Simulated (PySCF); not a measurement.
Symmetry of computed structures. The calculation used PBE0-D3(BJ)/def2-SVP geometry optimisation, gas phase in PySCF. The symmetry is that of the one conformer found, every atom within 0.08 Å of its image; none is proved a minimum here. Atoms past krypton carry def2 core potentials. The geometries of the anions come from a basis without diffuse functions.

(1) Point group, rotor type and polarity of `[SH:1][c:2]1[cH:3][cH:4][cH:5][cH:6][c:7]1[Br:8]` with H–S1–C2–C3 180° (2-bromobenzenethiol)?

(2) What symmetry has `[PH2-]` (phosphanide)?

(3) What symmetry has `[N:1]#[C:2][c:3]1[cH:4][cH:5][cH:6][n:7]1[SiH3:8]` with H–Si8–N7–C6 1° (nearest H)?

(4) Point group, rotor type and polarity of `[CH3:1][n:2]1[cH:3][cH:4][c:5]2[c:6]([Cl:7])[cH:8][cH:9][cH:10][c:11]12` with H–C1–N2–C3 0° (nearest H)?

(5) Point group, rotor type and polarity of `[BH3-:1][P+:2]([F:3])([F:4])[F:5]`?

(6) What symmetry has `[SH:1][C@:2]12[CH2:3][C@H:4]1[CH2:5]2` with H–S1–C2–C3 -99°?

(7) ZnMeI, `[CH3][Zn][I]`: symmetry, top, dipole?

(8) What symmetry has `[F:1][CH:2]([F:3])[C@:4]12[CH2:5][C@@H:6]3[C@H:7]([CH2:8]1)[C@H:9]23` with F1–C2–C4–C5 -54°?

(9) `[CH2:1]=[C:2]1[CH:3]=[C:4]([Cl:5])/[C:6]1=[CH:7]/[CH2:8][CH2:9][C:10]#[N:11]` with C6–C7–C8–C9 109°, C7–C8–C9–C10 179°: symmetry, top, dipole?

Answers

(1) Cs; asymmetric top; symmetry number 1; 2 operations, which sort the 13 atoms into 13 sets; dipole 1.17 D, in the ab plane, which is the mirror; heavy atoms equivalent by symmetry: none.

(2) C2v; asymmetric top; symmetry number 2; 4 operations, which sort the 3 atoms into 2 sets; dipole about the centre of mass 0.12 D, along b, the twofold axis.

(3) Cs; asymmetric top; symmetry number 1; 2 operations, which sort the 14 atoms into 13 sets; dipole 4.12 D, in the ab plane, which is the mirror.

(4) Cs; asymmetric top; symmetry number 1; 2 operations, which sort the 19 atoms into 18 sets; dipole 3.93 D, in the ab plane, which is the mirror; heavy atoms equivalent by symmetry: none.

(5) C3v; prolate symmetric top; symmetry number 3; 6 operations, which sort the 8 atoms into 4 sets; dipole 1.41 D, along the axis; A, B, C = 4438, 3721, 3714 MHz; heavy atoms equivalent by symmetry: F3/F4/F5.

(6) Cs; asymmetric top; symmetry number 1; 2 operations, which sort the 11 atoms into 8 sets; dipole 0.65 D, in the ac plane, which is the mirror; heavy atoms equivalent by symmetry: C3/C5.

(7) C3v; prolate symmetric top; symmetry number 3; 6 operations, which sort the 6 atoms into 4 sets; dipole 2.30 D, along the axis; A, B, C = 157080, 1147, 1147 MHz.

(8) Cs; asymmetric top; symmetry number 1; 2 operations, which sort the 17 atoms into 11 sets; dipole 1.82 D, in the ac plane, which is the mirror; A, B, C = 3179, 1433, 1214 MHz; heavy atoms equivalent by symmetry: F1/F3, C5/C8, C6/C7.

(9) C1; near-prolate asymmetric top; symmetry number 1; this conformer is chiral (no improper operation); dipole 3.65 D; A, B, C = 1810, 417.5, 348.7 MHz.

Run times: 9 timed runs behind this (PBE0-D3(BJ)/def2-SVP geometry optimisation; inputs of 3 to 19 atoms) took 1.1 s to 4.9 min of wall time each (median 2.1 min), on one thread of various Arm Neoverse processors (where recorded). Some hosts were shared, so the times are rough.
